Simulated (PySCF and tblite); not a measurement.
Results of a calculation; reference values are marked as such.
C₄H₃ClS₂, numbered as in [SH:1][c:2]1[cH:3][s:4][cH:5][c:6]1[Cl:7]. Search: ETKDG and KDG, MMFF94s, GFN2-xTB, 60 starts; geometries at GFN2-xTB. Weights use PBE0-D3(BJ)/def2-SVP (IEF-PCM, acetonitrile) energies plus GFN2-xTB zero-point and thermal terms (modes under about 100 cm⁻¹ blended into free rotors). Symmetry numbers and mirror images are counted. Conformers within 2.5 kcal/mol (GFN2-xTB free energy) were kept, 5 at most. GIAO shieldings: wB97X-D/pcSseg-1 (IEF-PCM, acetonitrile). Shifts are against TMS (¹H), TMS (¹³C) at the same level. Codes: tblite and PySCF.

Torsions listed: H1–S1–C2–C3.

```json
{"conformer": "1", "shape": "180°", "point group": "Cs", "mirror pair": "no", "ΔE(DFT)": "0.00", "Δ(G−E) at 250 K": "0.00", "δ H5 (ppm)": "7.56"}
{"conformer": "2", "shape": "0°", "point group": "Cs", "mirror pair": "no", "ΔE(DFT)": "0.04", "Δ(G−E) at 250 K": "-0.11", "δ H5 (ppm)": "7.46"}
```

Energies in kcal/mol; the thermal term leaves out symmetry numbers and mirror images.

(1) Work out the weights at 250 K and the ¹H shift of H5 under fast exchange.

The minima are those of GFN2-xTB; planar forms about aryl–S or allylic bonds may be saddles in DFT. Other tautomers (keto or thione forms) aren't considered and may dominate.

Answers

(1) RT = 0.497 kcal/mol. Each conformer gets RT ln(σ/g), with σ the rotational symmetry number and g = 2 for a mirror pair: 1: σ = 1, g = 1, G = 0.00 + 0.00 + 0.00 = 0.00, 0.07 above the lowest, exp(−ΔG/RT) = 0.876; 2: σ = 1, g = 1, G = 0.04 − 0.11 + 0.00 = -0.07, 0.00 above the lowest, exp(−ΔG/RT) = 1.000. The sum is 1.876, so the weights are 46.7, 53.3 %. The averaged shift is 7.51 ppm. At 298.15 K it is 7.51 ppm. At 298.15 K the leading conformer alone gives 7.46 ppm and bare DFT energies give 7.51 ppm.

Timing: the calculation behind this (10 atoms in its input) took 52 s of wall time on one thread of Arm Neoverse V1. The host was shared, so the time is rough.
